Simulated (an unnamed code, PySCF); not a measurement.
Bond stretch in BrLi, triplet (an excited spin state: the ground state is a singlet).

Methods: UMP2/3-21G = unrestricted MP2 (frozen core)/3-21G (PySCF); UKS-B3LYP/LANL2DZ = unrestricted B3LYP/LANL2DZ, with its core potentials past Ne run with PySCF; UKS-BP86/6-31G* = unrestricted BP86/6-31G*, spherical d run with PySCF; FCI = full CI/cc-pVDZ, cores with 3d frozen (unnamed code).

Energies relative to the lowest point of each curve between 3.62 and 5.49 Å, where full CI is lowest, in kcal/mol; the last columns give the difference from FCI:

| R / Å | UMP2/3-21G | UKS-B3LYP/LANL2DZ | UKS-BP86/6-31G* | FCI | UMP2/3-21G − FCI | UKS-B3LYP/LANL2DZ − FCI | UKS-BP86/6-31G* − FCI |
|---|---|---|---|---|---|---|---|
| 1.78 | 64.0 | 64.7 | 54.1 | 59.2 | 4.8 | 5.5 | -5.1 |
| 1.93 | 35.8 | 37.9 | 30.9 | 33.7 | 2.0 | 4.1 | -2.8 |
| 2.07 | 20.0 | 22.9 | 18.2 | 19.6 | 0.4 | 3.3 | -1.4 |
| 2.15 | 14.0 | 17.1 | 13.5 | 14.2 | -0.2 | 2.9 | -0.7 |
| 2.28 | 7.5 | 10.7 | 8.2 | 8.2 | -0.7 | 2.4 | 0.0 |
| 2.34 | 5.5 | 8.6 | 6.5 | 6.3 | -0.8 | 2.2 | 0.2 |
| 2.42 | 3.5 | 6.4 | 4.8 | 4.4 | -0.9 | 2.0 | 0.4 |
| 2.53 | 1.7 | 4.3 | 3.1 | 2.6 | -0.9 | 1.7 | 0.5 |
| 2.60 | 1.0 | 3.3 | 2.4 | 1.9 | -0.8 | 1.5 | 0.6 |
| 2.68 | 0.5 | 2.5 | 1.8 | 1.2 | -0.7 | 1.3 | 0.6 |
| 2.79 | 0.1 | 1.7 | 1.2 | 0.7 | -0.6 | 1.1 | 0.5 |
| 2.94 | -0.1 | 1.1 | 0.7 | 0.3 | -0.4 | 0.8 | 0.4 |
| 3.12 | -0.1 | 0.7 | 0.4 | 0.1 | -0.2 | 0.5 | 0.2 |
| 3.34 | 0.0 | 0.4 | 0.1 | 0.0 | 0.0 | 0.3 | 0.1 |
| 3.62 | 0.1 | 0.2 | 0.0 | 0.0 | 0.1 | 0.2 | 0.0 |
| 3.96 | 0.1 | 0.1 | 0.0 | 0.0 | 0.1 | 0.1 | 0.0 |
| 4.42 | 0.0 | 0.0 | 0.0 | 0.0 | 0.0 | 0.0 | 0.0 |
| 4.84 | 0.0 | 0.0 | 0.1 | 0.0 | 0.0 | 0.0 | 0.1 |
| 5.49 | 0.1 | 0.0 | 0.2 | 0.1 | 0.1 | -0.1 | 0.1 |
| 6.19 | 0.3 | 0.0 | 0.2 | 0.1 | 0.2 | -0.1 | 0.0 |
| 7.26 | 0.6 | 0.1 | 0.1 | 0.2 | 0.3 | -0.1 | -0.1 |
| 8.50 | 0.6 | 0.1 | 0.1 | 0.3 | 0.3 | -0.2 | -0.1 |

UMP2/3-21G is furthest from FCI at 1.78 (4.8 kcal/mol, above); its mean absolute difference over the points is 0.7 kcal/mol.

UKS-B3LYP/LANL2DZ is furthest from FCI at 1.78 (5.5 kcal/mol, above); its mean absolute difference over the points is 1.4 kcal/mol.

UKS-BP86/6-31G* is furthest from FCI at 1.78 (-5.1 kcal/mol, below); its mean absolute difference over the points is 0.6 kcal/mol.
